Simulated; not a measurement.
M(CO)(SMe) with several metals: ωB97M-V/def2-TZVP single points on relaxed structures, gas phase. Core potentials for Ag, Au, no spin–orbit coupling. Binding counts from free atoms in the multiplicity of their measured ground term, without zero-point energy. Names give formal oxidation states. The structures are stationary points that may keep the symmetry of their start.

Q: Estimate the order by binding per atom (eV), lowest first.
A. Cu(CO)(SMe) (C2H3CuOS) (singlet)
B. Ag(CO)(SMe) (C2H3AgOS) (singlet)

A: B (3.88), A (3.98).

In full:

```tsv
species	atoms	state	geometry	HOMO (eV)	LUMO (eV)	gap (eV)	binding per atom (eV)	point group (within 0.1 Å)
Cu(CO)(SMe) (C2H3CuOS)	8	singlet	r2SCAN-D4/def2-SVP	-7.97	-0.32	7.65	3.98	Cs
Au(CO)(SMe) (C2H3AuOS)	8	singlet	PBE-D4/def2-SVP	-8.26	-0.43	7.83	3.97	Cs
Ag(CO)(SMe) (C2H3AgOS)	8	singlet	PBE0-D4/def2-SVP	-7.78	-0.43	7.35	3.88	Cs
```

The gap (eV) runs from 7.35 (Ag(CO)(SMe)) to 7.83 (Au(CO)(SMe)).

Cost: 10 of the runs behind this (inputs of 8 atoms) needed 1.1 to 36 s of wall time each (median 7.3 s), on 2 to 4 threads of various AMD EPYC and Arm Neoverse processors. The hosts were shared, so the times are rough. The program was a development build.
